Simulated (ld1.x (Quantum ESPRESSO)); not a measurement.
## Pseudopotential generation for ytterbium (Yb): TM, LDA (PZ), scalar-relativistic.

- Element: Yb
- Generator: ld1.x (Quantum ESPRESSO) 7.5
- Type: norm-conserving Troullier–Martins (Kleinman–Bylander form)
- Functional: LDA (PZ)
- Relativity: scalar-relativistic
- Frozen core: [Kr] 4d10
- Valence charge: 24
- Reference configuration: 4f14 5s2 5p6 5d0 6s1.5 6p0.5
- Partial waves: 5s (bound): rc 0.55 bohr; 5p (bound): rc 1.75 bohr; 5d (bound, empty): rc 3.10 bohr; 4f (bound): rc 1.05 bohr
- Local potential: all-electron potential smoothed inside 1.60 bohr (lloc = -1)
- Core correction: a·sin(br)/r model core inside 0.40 bohr

Occupied shells without a wave of their own: 6p, 6s. They enter only through the test configuration that unscreens the potential, and ld1.x also counts them in the model core charge.

All-electron outer shells of the reference configuration (LDA (PZ), scalar-relativistic, ld1.x):

```
shell  level (eV)  outermost node (bohr)  outermost maximum (bohr)
   4p     -338.42                   0.26                      0.48
   4d     -178.60                   0.24                      0.49
   5s      -55.95                   0.58                      1.07
   5p      -28.42                   0.62                      1.24
   6s       -4.58                   1.46                      3.16
   4f       -4.06                      –                      0.49
   6p       -1.54                   1.81                      4.60
   5d       -1.41                   0.70                      2.07
```

Task: Is a potential produced?

Result: No. ld1.x (Quantum ESPRESSO) 7.5 stopped with "run_pseudo: Errors in PS-KS equation": the pseudo-atom solver did not find the valence states with the expected number of nodes, which is the usual sign of a ghost state. The 5s radius of 0.55 bohr lies inside the outermost node of the all-electron wave at 0.58 bohr. Before that it printed "Warning: n=1, l=0 expected 0 nodes, found 3".

Cost: the run behind this lasted 0.96 s of wall time on one thread (processor not recorded).
